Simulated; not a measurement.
The same path of C2H4AlSi (8 atoms, charge -1, multiplicity 1) was run 3 times with different band settings. The coordinate that changes most is the dihedral C2–Al3–Si4–H7.

Method: RKS B3LYP-D4/def2-SVP.

Relaxed end points:

```xyz
8
Properties=species:S:1:pos:R:3
C 1.936 -2.264 2.019
C 1.597 -1.288 1.284
Al 1.084 0.117 0.220
Si -1.229 0.446 -0.633
H 2.029 1.315 -0.304
H -1.867 1.737 -0.171
H -1.315 0.549 -2.139
H -2.236 -0.613 -0.276
```

```xyz
8
Properties=species:S:1:pos:R:3
C 2.842 -2.213 0.071
C 2.042 -1.265 0.330
Al 0.866 0.099 0.689
Si -1.284 0.450 -0.515
H 1.043 1.240 1.814
H -1.442 1.841 -1.086
H -1.568 -0.463 -1.676
H -2.500 0.312 0.373
```

Common settings: movable images 7; climbing image yes; spring 5.0 eV/Å²; start path IDPP; force threshold 0.03 eV/Å; end points relaxed.

| run | optimiser | iteration limit | largest step |
| --- | --- | --- | --- |
| 1 | quadratic models (default) | 42 | default |
| 2 | quadratic models (default) | 10 | default |
| 3 | fire | 60 | 0.5 Å |

(1) What does each run give, and how far can it be trusted?

## Answers

(1) Run 1: converged after 6 iterations, highest image 0.005 eV above the first end. The top lies less than 8 meV above the higher end, about what the thresholds resolve: that end is a shoulder or a very shallow well. A vibrational analysis at the climbing image gives one clearly imaginary mode, 41i cm⁻¹: a first-order saddle point.
Run 2: converged after 6 iterations, highest image 0.005 eV above the first end. The top lies less than 8 meV above the higher end, about what the thresholds resolve: that end is a shoulder or a very shallow well. Another band between the same ends (7 images) ends at a top of the same energy, where a vibrational analysis finds 1 clearly imaginary mode.
Run 3: converged after 28 iterations, highest image 0.006 eV above the first end. The top lies less than 8 meV above the higher end, about what the thresholds resolve: that end is a shoulder or a very shallow well. Another band between the same ends (7 images) ends at a top of the same energy, where a vibrational analysis finds 1 clearly imaginary mode.
Limits of this set-up: an anion without diffuse functions, the dipole of an ion depends on the origin.

Wall time of the runs: B3LYP-D4/def2-SVP relaxation (2 runs, 8 atoms), 21 to 27 s each; B3LYP-D4/def2-SVP vibrational analysis, 83 s; B3LYP-D4/def2-SVP path search (3 runs, 8 atoms), 2.3 to 8.4 min each. They ran on one thread of Arm Neoverse V2. Launch command: `dft run input.yaml --threads 1 --pin off --max-ram 2048MiB --backend cpu --events-out ev --progress --plain --runs-dir out`. The times give a sense of scale, and aren't a controlled comparison. The hosts were shared with other jobs. The program was a development build.
